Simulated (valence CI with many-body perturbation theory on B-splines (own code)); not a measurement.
## Cf26+: E2, M1 decay

Calculated by relativistic CI+MBPT: four valence electrons over a frozen Dirac-Fock core [Xe] 4f14, a basis of 7 s, 7 p, 8 d, 6 f, 4 g, 1 h functions for each j, with the one-electron correlation potential Σ1, the two-electron term Σ2, the three-electron term Σ3, Breit, model QED; selected CI, second order for the rest, scaled by the run's own slope (own B-spline code, finite nucleus).

The last digits are not significant, and no measured levels were compared; by estimate large intervals hold to a few tenths of a per cent, small ones and those within an open d or f shell to about a per cent. Excitations out of the core, of the other parity, are not computed and may begin above about 93 eV (a cautious bound); beyond it only levels of the ground parity were kept, without lifetimes.

Lines 1 to 50 of 120 in falling wavelength, among levels below 750080 cm⁻¹, chosen from the decays that carry over 1 % of a level's rate. Wavelengths and rates use the calculated energies. Electric multipoles are in the length gauge, E1 and E2 with the static RPA response of the core. Weak lines are less certain than strong ones. Lines between different terms over intervals too small for the method are left out, as are lines whose strength nearly cancels. The highest levels of a list are the least certain.

Levels are named by their leading jj configuration (3d3/2^4 stands for four electrons in 3d with j = 3/2), which in mixed levels can hold well under half, so a name can repeat and another be missing. Letters in brackets count levels of one name in rising energy.

| λ vac (nm) | Upper | Lower | Type | A (s⁻¹) | Branch % |
| --- | --- | --- | --- | --- | --- |
| 1482 | (5d3/2^3 5d5/2) J=3 | (5d3/2^3 5d5/2) J=2 | M1 | 3.73e+00 | 32.3 |
| 1282 | (5d3/2^2 5d5/2^2) J=6 | (5d3/2^2 5d5/2^2) J=5 | M1 | 3.36e+00 | 16.9 |
| 1021 | (5d3/2^3 5d5/2) J=3 | (5d3/2^3 5d5/2) J=4 | M1 | 7.77e+00 | 67.4 |
| 369.1 | (5d3/2^2 5d5/2^2) J=4 [b] | (5d3/2^2 5d5/2^2) J=3 [a] | M1 | 1.21e+02 | 1.5 |
| 339.5 | (5d3/2^3 5d5/2) J=2 | (5d3/2^3 5d5/2) J=1 | M1 | 3.95e+02 | 81.0 |
| 311.4 | (5d3/2^2 5d5/2^2) J=2 [d] | (5d3/2^2 5d5/2^2) J=2 [c] | M1 | 2.73e+02 | 7.0 |
| 270.5 | (5d3/2^2 5d5/2^2) J=2 [b] | (5d3/2^2 5d5/2^2) J=2 [a] | M1 | 2.54e+02 | 2.2 |
| 265.0 | (5d3/2 5d5/2^3) J=0 | (5d3/2 5d5/2^3) J=1 [a] | M1 | 4.69e+02 | 1.1 |
| 175.1 | (5d3/2^2 5d5/2^2) J=2 [d] | (5d3/2^2 5d5/2^2) J=2 [b] | M1 | 1.94e+02 | 5.0 |
| 163.0 | (5d3/2^2 5d5/2^2) J=2 [d] | (5d3/2^2 5d5/2^2) J=3 [b] | M1 | 5.90e+01 | 1.5 |
| 154.8 | (5d3/2^2 5d5/2^2) J=4 [c] | (5d3/2^2 5d5/2^2) J=4 [a] | M1 | 5.70e+02 | 4.1 |
| 145.3 | (5d3/2^2 5d5/2^2) J=2 [d] | (5d3/2^2 5d5/2^2) J=1 | M1 | 7.17e+01 | 1.8 |
| 144.9 | (5d3/2 5d5/2^3) J=2 [b] | (5d3/2 5d5/2^3) J=3 [a] | M1 | 5.43e+02 | 1.1 |
| 132.8 | (5d3/2 5d5/2^3) J=1 [b] | (5d3/2^2 5d5/2^2) J=0 [b] | M1 | 3.31e+03 | 4.9 |
| 126.5 | (5d3/2 5d5/2^3) J=3 [b] | (5d3/2^2 5d5/2^2) J=2 [d] | M1 | 1.16e+03 | 2.1 |
| 116.3 | (5d3/2^2 5d5/2^2) J=2 [d] | (5d3/2^2 5d5/2^2) J=3 [a] | M1 | 2.76e+02 | 7.1 |
| 110.9 | (5d5/2^4) J=4 | (5d3/2 5d5/2^3) J=3 [c] | M1 | 1.49e+03 | 1.2 |
| 106.3 | (5d3/2^2 5d5/2^2) J=2 [d] | (5d3/2^2 5d5/2^2) J=2 [a] | M1 | 4.67e+01 | 1.2 |
| 103.7 | (5d3/2^2 5d5/2^2) J=2 [a] | (5d3/2^3 5d5/2) J=3 | M1 | 7.98e+02 | 1.2 |
| 101.0 | (5d3/2^2 5d5/2^2) J=0 [b] | (5d3/2^2 5d5/2^2) J=1 | M1 | 6.05e+03 | 28.6 |
| 97.45 | (5d3/2^2 5d5/2^2) J=4 [a] | (5d3/2^3 5d5/2) J=3 | M1 | 3.96e+03 | 10.8 |
| 96.90 | (5d3/2^2 5d5/2^2) J=2 [a] | (5d3/2^3 5d5/2) J=2 | M1 | 1.04e+04 | 16.2 |
| 96.57 | (5d3/2 5d5/2^3) J=3 [a] | (5d3/2^2 5d5/2^2) J=2 [b] | M1 | 1.17e+03 | 1.3 |
| 95.62 | (5d3/2^2 5d5/2^2) J=3 [a] | (5d3/2^3 5d5/2) J=3 | M1 | 2.11e+04 | 57.6 |
| 94.96 | (5d3/2 5d5/2^3) J=3 [a] | (5d3/2^2 5d5/2^2) J=4 [b] | M1 | 3.21e+03 | 3.5 |
| 94.83 | (5d3/2 5d5/2^3) J=1 [b] | (5d3/2^2 5d5/2^2) J=2 [d] | M1 | 1.12e+04 | 16.6 |
| 93.87 | (5d3/2 5d5/2^3) J=3 [c] | (5d3/2^2 5d5/2^2) J=2 [d] | M1 | 3.71e+03 | 7.9 |
| 93.72 | (5d3/2 5d5/2^3) J=2 [a] | (5d3/2^2 5d5/2^2) J=2 [c] | M1 | 2.75e+03 | 3.7 |
| 92.14 | (5d5/2^4) J=2 | (5d3/2 5d5/2^3) J=3 [c] | M1 | 5.61e+03 | 4.5 |
| 89.93 | (5d3/2 5d5/2^3) J=3 [b] | (5d3/2^2 5d5/2^2) J=2 [c] | M1 | 9.21e+02 | 1.7 |
| 89.82 | (5d3/2^2 5d5/2^2) J=3 [a] | (5d3/2^3 5d5/2) J=2 | M1 | 1.54e+04 | 42.0 |
| 88.96 | (5d3/2^2 5d5/2^2) J=4 [a] | (5d3/2^3 5d5/2) J=4 | M1 | 3.28e+04 | 89.2 |
| 88.55 | (5d3/2^3 5d5/2) J=1 | (5d3/2^4) J=0 | M1 | 3.61e+04 | 100.0 |
| 88.26 | (5d3/2 5d5/2^3) J=1 [a] | (5d3/2^2 5d5/2^2) J=2 [b] | M1 | 3.74e+03 | 3.2 |
| 86.62 | (5d3/2 5d5/2^3) J=2 [b] | (5d3/2^2 5d5/2^2) J=2 [d] | M1 | 2.13e+03 | 4.3 |
| 84.99 | (5d5/2^4) J=4 | (5d3/2 5d5/2^3) J=3 [b] | M1 | 5.00e+03 | 4.1 |
| 84.00 | (5d3/2 5d5/2^3) J=5 | (5d3/2^2 5d5/2^2) J=4 [b] | M1 | 1.66e+04 | 36.5 |
| 82.95 | (5d3/2 5d5/2^3) J=4 [a] | (5d3/2^2 5d5/2^2) J=5 | M1 | 3.66e+03 | 4.5 |
| 80.29 | (5d3/2^2 5d5/2^2) J=5 | (5d3/2^3 5d5/2) J=4 | M1 | 1.89e+04 | 99.8 |
| 80.00 | (5d3/2 5d5/2^3) J=1 [a] | (5d3/2^2 5d5/2^2) J=1 | M1 | 2.18e+04 | 18.8 |
| 78.02 | (5d3/2 5d5/2^3) J=5 | (5d3/2^2 5d5/2^2) J=6 | M1 | 8.69e+03 | 19.1 |
| 77.84 | (5d3/2^2 5d5/2^2) J=1 | (5d3/2^3 5d5/2) J=2 | M1 | 3.69e+04 | 98.3 |
| 77.41 | (5d3/2^2 5d5/2^2) J=3 [b] | (5d3/2^3 5d5/2) J=3 | M1 | 5.06e+03 | 19.9 |
| 77.00 | (5d3/2 5d5/2^3) J=3 [c] | (5d3/2^2 5d5/2^2) J=4 [c] | M1 | 2.11e+04 | 45.1 |
| 76.49 | (5d3/2 5d5/2^3) J=4 [a] | (5d3/2^2 5d5/2^2) J=3 [a] | M1 | 1.96e+04 | 23.8 |
| 76.40 | (5d3/2 5d5/2^3) J=6 | (5d3/2^2 5d5/2^2) J=6 | M1 | 1.75e+04 | 45.1 |
| 75.98 | (5d3/2^2 5d5/2^2) J=0 [a] | (5d3/2^3 5d5/2) J=1 | M1 | 9.28e+04 | 100.0 |
| 75.95 | (5d3/2^2 5d5/2^2) J=4 [b] | (5d3/2^3 5d5/2) J=3 | M1 | 7.69e+03 | 94.3 |
| 75.93 | (5d3/2 5d5/2^3) J=2 [a] | (5d3/2^2 5d5/2^2) J=2 [b] | M1 | 1.87e+04 | 25.1 |
| 75.56 | (5d3/2^2 5d5/2^2) J=6 | (5d3/2^3 5d5/2) J=4 | E2 | 1.65e+01 | 83.1 |

The run behind this took 3.9 min (wall time) on one thread of Intel Xeon at 2.3 GHz. The host was shared with other jobs, which can slow a run.
